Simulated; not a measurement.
`[Cl][Sb]([Cl])[Cl]` + CH₃OH → `C[O][Sb]([Cl])[Cl]` + HCl  (ligand exchange at the Sb–Cl bond)

Computed with an electronic-structure code on PBE0-D4/def2-TZVP structures; ΔE is electronic, products minus reactants. CCSD(T)/CBS adds triple-zeta CCSD(T) − MP2 to the extrapolated MP2 energy (def2 sets, frozen cores). This one scheme is used for every species. DFT in def2-TZVPP. Elements past krypton have def2 core potentials. For Sb outer-core shells are correlated without core-valence functions, which leaves a few kJ/mol of doubt a bond. One conformer a species, not always the lowest.

| level | ΔE (eV) |
| --- | --- |
| PBE-D4 | 0.39 |
| ωB97M-V | 0.34 |
| r2SCAN | 0.37 |
| RPA@PBE/def2-TZVPP | 0.23 |

Problem. What does CCSD(T)/CBS give? (Estimate.)

Solution. The calculation gave: +0.31 eV. The listed levels differ from it by 0.08, 0.03, 0.06, -0.08 eV.

Largest T1 diagnostic among the species: 0.013.

At CCSD(T), def2-SVP lies −0.05 eV from the extrapolated value and def2-TZVPP −0.06 eV. In def2-TZVPP, CCSD(T) changes the Hartree–Fock value by −0.19 eV (the triples alone add −0.03 eV) and MP2 changes it by −0.18 eV.

CCSD(T)/CBS has its own doubt, a few kJ/mol and more with outer-core shells, so smaller differences from it don't rank the levels.

Wall-clock times of runs on species here (2 to 8 atoms): CCSD(T)/def2-SVP single point (4 runs), 0.1 to 7 s each; PBE0-D4/def2-TZVP vibrational analysis (4 runs), 1.5 s to 2.6 min each. They ran on 2 to 4 threads of Arm Neoverse V1 (where recorded). Some hosts were shared, and the program was a development build.
